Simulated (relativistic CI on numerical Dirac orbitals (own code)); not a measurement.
## One change at a time: Bh39+

Base calculation: Dirac-Coulomb-Breit CI, KLI orbitals optimised for each configuration, model QED, unscaled Slater integrals.

CI space (outside the closed core [Kr] 4d10 4f14): 5s2.5p6, 5s2.5p5.5d, 5s2.5p5.5f, 5s.5p6.5d, 5s2.5p5.5g, 5s.5p6.5f, 5s2.5p5.6s, 5s.5p6.5g, 5p6.5d2, 5p5.5d3, 5p5.5d2.5f, 5p5.5d2.5g, 5p5.5d2.6s. Double excitations out of closed p, d and f shells are left out; levels of such configurations are missing from the list, as are those of other unlisted configurations, and high levels can miss mixing partners.

Variants: (1) valence Slater integrals scaled by 0.9; (2) non-relativistic limit. Shifts of the energy above 5s2.5p6 1S_0, in eV, for the lowest level and the first level of each name with at least 55 % of one term (blank where a level changes its place among those of its configuration and J or its character, or is not in the variant):

| Level | Base | Δ(1) | Δ(2) |
| --- | --- | --- | --- |
| 5s2.5p6 1S_0 | 0.000 | 0.000 | 0.000 |
| 5s2.5p5.5d 3P°_0 | 144.508 | +0.746 | -9.591 |
| 5s2.5p5.5d 3P°_1 | 149.115 | +0.389 | -14.198 |
| 5s2.5p5.5d 3F°_3 | 150.881 | +0.127 | -13.140 |
| 5s2.5p5.5d 3F°_4 | 179.604 | +0.449 | -41.863 |
| 5s2.5p5.5d 3D°_3 | 186.105 | -0.225 | -41.819 |
| 5s2.5p5.5d 1P°_1 | 201.628 | -1.730 |  |
| 5s2.5p5.5d 3F°_2 | 337.920 | +0.371 |  |
| 5s2.5p5.5f 3D_1 | 370.544 | +0.859 | -39.443 |
| 5s2.5p5.5f 3D_2 | 375.157 | +0.451 | -44.056 |
| 5s2.5p5.5f 3G_4 | 376.598 | +0.096 | -45.337 |
| 5s2.5p5.5f 3G_5 | 382.775 | +0.312 | -51.514 |
| 5s2.5p5.5f 3F_4 | 388.354 | -0.257 |  |
| 5s2.5p5.5f 1D_2 | 391.433 | -0.637 |  |
| 5s2.5p5.6s 3P°_2 | 447.928 | +0.059 | +81.661 |
| 5s2.5p5.6s 1P°_1 | 450.003 | -0.154 |  |
| 5s.5p6.5d 3D_1 | 451.449 | -0.109 | -224.646 |
| 5s.5p6.5d 3D_2 | 453.327 | -0.173 | -226.524 |
| 5s.5p6.5d 3D_3 | 481.331 | +0.271 | -254.528 |
| 5s.5p6.5d 1D_2 | 487.360 | -0.400 | -250.042 |
| 5s2.5p5.5g 3F°_2 | 564.690 | +0.563 | -42.622 |
| 5s2.5p5.5f 3G_3 | 565.219 | +0.194 |  |

At this charge energies of transitions that change n are usually good to better than 1 %, and those within a shell (Δn = 0) to a few per cent.

Ionisation energy from the two ground configurations alone: base 1513.41 eV.

LS names give the leading component of a level, which can be under half, so a name can repeat, a term be missing and a line seem to break the LS rules.

Time and hardware: 3 timed runs behind this took 1.3 to 2.3 s of wall time each, on one thread of Arm Neoverse N1. The hosts were shared with other jobs.
